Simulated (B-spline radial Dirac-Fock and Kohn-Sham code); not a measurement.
Binding energies of U²⁹⁺

System: uranium as U²⁹⁺, configuration [Kr] 4d10 4f14 5s2 5p1; nuclear rms radius 5.8571 fm (A = 238).

Input file task.json (cfg lists n, l and occupation; rrms is the nuclear radius in fm):

```json
{"items": [{
  "Z": 92,
  "q": 29,
  "cfg": [[1, 0, 2], [2, 0, 2], [2, 1, 6], [3, 0, 2], [3, 1, 6], [3, 2, 10], [4, 0, 2], [4, 1, 6], [4, 2, 10], [4, 3, 14], [5, 0, 2], [5, 1, 1]],
  "A": 238,
  "rrms": 5.8571,
  "do": ["binding"]
}]}
```

Command: `python xray_run.py task.json out`

Calculated with a radial B-spline solver, using relaxed Dirac-Fock hole states (ΔSCF) with Breit and QED corrections and a finite nucleus. Correlation energy is missing from these numbers. Energies are counted from the vacuum level.

All terms are in eV, carry their sign (relaxation lowers the binding energy) and add up to the binding energy; ⟨r⟩ is the mean radius of the orbital in the initial state.

```
subshell  −ε (Koopmans)  relaxation    Gaunt  retardation  self-energy  vacuum polarisation  binding energy  ⟨r⟩ (bohr)
       K       117268.3      -88.57  -530.61        51.10      -341.29                85.15        116444.1       0.014
      L1        22751.1      -47.56   -64.73         5.04       -55.81                13.41         22601.4       0.057
      L2        21943.6      -53.20  -109.09        10.45        -4.88                 1.56         21788.5       0.046
      L3        18109.3      -47.33   -69.30        16.47        -5.13                -0.40         18003.6       0.056
      M1         6414.9      -21.84   -13.21         1.07       -13.15                 3.14          6370.9       0.147
      M2         6048.6      -23.34   -22.08         1.78        -1.50                 0.40          6003.8       0.138
      M3         5153.5      -20.27   -13.68         3.41        -1.37                -0.12          5121.5       0.156
      M4         4578.2      -23.68   -10.19         1.05         0.82                -0.14          4546.1       0.135
      M5         4397.7      -22.65    -7.30         1.14         0.36                -0.13          4369.1       0.140
      N1         2243.3       -5.27    -3.46         0.32        -3.55                 0.85          2232.2       0.318
      N2         2075.8       -5.48    -5.61         0.47        -0.35                 0.10          2064.9       0.316
      N3         1835.7       -4.23    -3.32         0.90        -0.32                -0.04          1828.7       0.350
      N4         1569.5       -4.56    -2.10         0.22         0.24                -0.04          1563.3       0.345
      N5         1524.5       -4.19    -1.40         0.25         0.12                -0.04          1519.3       0.355
      N6         1176.1       -4.95    -0.44         0.00         0.21                -0.03          1170.9       0.339
      N7         1164.3       -4.74    -0.11         0.01         0.16                -0.03          1159.6       0.344
      O1         1019.9       -0.53    -1.11         0.11        -1.09                 0.26          1017.5       0.619
    O2,3          907.7       -0.40    -1.27         0.25        -0.10                 0.00           906.2       0.684
```

For the deepest level, K (1s), the Breit terms make up -0.412 % of the binding energy, QED -0.220 % and orbital relaxation -0.076 %.

Spin-orbit splittings: 2p 3784.9 eV, 3p 882.3 eV, 3d 177.0 eV, 4p 236.2 eV, 4d 44.02 eV, 4f 11.29 eV.

Going to the tabulated ground configuration of the next ion removes an electron from O2,3 (5p), computed at 906.2 eV. NIST lists 970 ± 50 eV as the ionisation energy of this species (theoretical), +63.83 eV from the computed value. Where a p, d or f shell is open in either ion the computed value averages over both j values and all terms, while the table refers to the lowest levels; that difference holds spin-orbit splitting (largest in heavy or highly charged ions), term energies where several electrons share open shells, and correlation, and it can reach 10 % or more.
